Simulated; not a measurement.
A set of 12 reactions (atomization), with CCSD(T)/CBS values in kJ/mol:

```
                                                    reaction      ΔE
 `[NH2][Zn][B](F)Cl` → B• + Cl• + F• + 2 H• + N• + Zn (atom)  2250.7
        `[CH3][SnH2][NH][SiH3]` → C• + 9 H• + N• + Si• + Sn•  4076.0
                    `CC([SiH3])Br` → Br• + 2 C• + 7 H• + Si•  3728.4
              `O[SiH2][InH][F]` → F• + 4 H• + In• + O• + Si•  2433.6
                             `CC1=C(N)C1` → 4 C• + 7 H• + N•  4821.5
      `[SiH3][As]1[CH2][GaH]1` → As• + C• + Ga• + 6 H• + Si•  2913.1
                   `[F][Ge]([Cl])[I]`• → Cl• + F• + Ge• + I•  1046.8
                          `CC(O)(O)C=O` → 3 C• + 6 H• + 3 O•  4942.9
              `C=[C]1[S][Al]1[CH3]` → Al• + 3 C• + 5 H• + S•  3808.3
                   `FC[S][InH2]` → C• + F• + 4 H• + In• + S•  2377.4
      `O[SiH](Cl)[GeH2][Cl]` → 2 Cl• + Ge• + 4 H• + O• + Si•  2850.0
`[NH2][Zn][N]1C[SiH2]1` → C• + 6 H• + 2 N• + Si• + Zn (atom)  3489.8
```

Program: an electronic-structure code. Geometries: PBE0-D4/def2-TZVP. ΔE: electronic, gas phase. CBS: MP2 limit from def2 TZ/QZ plus the TZ coupled-cluster correction, frozen cores. This one scheme is used for every species, atoms too. For atomizations the MP2-based limit and the directly extrapolated one differ by several kJ/mol either way, and by 10 to 25 for some Ge, Se and Sn compounds, so smaller differences from it don't rank the levels. Functionals use def2-TZVPP. B3LYP here is the variant with VWN-RPA as its local correlation; programs differ in this. HSE06 is defined as in plane-wave codes. No spin–orbit coupling; open shells (•) take unrestricted orbitals. Spin–orbit coupling would lower the free atoms: a little for Al, B, C, Cl, F, O, S, Si; clearly for Br, Ga, Ge; strongly for I, In, Sn. Elements past krypton have def2 core potentials. Bonds to As, Br, Ga, Ge, I, In, Sn, Zn are less sure, by a few kJ/mol each and by 10 to 20 or more in all where they break to atoms, as the def2 sets lack core-valence functions. Scalar relativity is left out up to krypton. One conformer a species, not always the lowest. Close contacts that the SMILES don't draw, and that count in the energies: H···Ga 1.94 Å in `[SiH3][As]1[CH2][GaH]1`.

Q: Give the mean, mean absolute and largest difference (level minus CCSD(T)/CBS, kJ/mol) for: revPBE-D4, r2SCAN-D4, PBE0-D4, CAM-B3LYP-D4, ωB97X-V, r2SCAN, B3LYP, r2SCAN0, HSE06, MP2/def2-SVP, SCS-MP2/def2-TZVPP, SCS-MP2/def2-QZVPP, HF/CBS(def2), MP2/CBS(def2). (Best estimate.)

A: The calculation gave: 
```json
{"level": "revPBE-D4", "mean": "-28.1", "mean absolute": "43.1", "largest": "-111.7"}
{"level": "r2SCAN-D4", "mean": "8.7", "mean absolute": "20.0", "largest": "-47.2"}
{"level": "PBE0-D4", "mean": "-5.1", "mean absolute": "31.6", "largest": "83.7"}
{"level": "CAM-B3LYP-D4", "mean": "-1.2", "mean absolute": "18.7", "largest": "47.2"}
{"level": "ωB97X-V", "mean": "12.0", "mean absolute": "12.3", "largest": "36.3"}
{"level": "r2SCAN", "mean": "3.6", "mean absolute": "19.0", "largest": "-54.2"}
{"level": "B3LYP", "mean": "-52.8", "mean absolute": "53.3", "largest": "-96.3"}
{"level": "r2SCAN0", "mean": "-54.5", "mean absolute": "54.5", "largest": "-111.8"}
{"level": "HSE06", "mean": "-19.9", "mean absolute": "38.2", "largest": "-89.2"}
{"level": "MP2/def2-SVP", "mean": "-176.0", "mean absolute": "176.0", "largest": "-321.1"}
{"level": "SCS-MP2/def2-TZVPP", "mean": "-57.6", "mean absolute": "57.6", "largest": "-94.7"}
{"level": "SCS-MP2/def2-QZVPP", "mean": "4.3", "mean absolute": "16.5", "largest": "34.1"}
{"level": "HF/CBS(def2)", "mean": "-942.6", "mean absolute": "942.6", "largest": "-1525.6"}
{"level": "MP2/CBS(def2)", "mean": "55.1", "mean absolute": "59.3", "largest": "133.1"}
```

The largest T1 diagnostic in the set is 0.018, for Al• (customary mark 0.045).

CCSD(T)/CBS is a level of theory with its own doubt, and the functionals carry their triple-zeta basis error, so these figures describe this set and don't rank the functionals.

Wall-clock times of runs on species here (4 to 13 atoms): revPBE-D4/def2-TZVPP single point (12 runs), 1.1 to 2.9 s each; PBE0-D4/def2-TZVPP single point (12 runs), 1.7 to 5.5 s each; B3LYP-D4/def2-TZVPP single point (12 runs), 2.6 to 8 s each; wB97X-V/def2-TZVPP single point (12 runs), 4 to 13 s each; PBE0-D4/def2-TZVP relaxation (12 runs), 17 to 98 s each; CCSD(T)/def2-TZVPP single point (10 runs), 50 s to 5.6 min each. They ran on 4 threads of various AMD EPYC, Arm Neoverse and Intel Xeon processors. The hosts were shared, and the program was a development build.
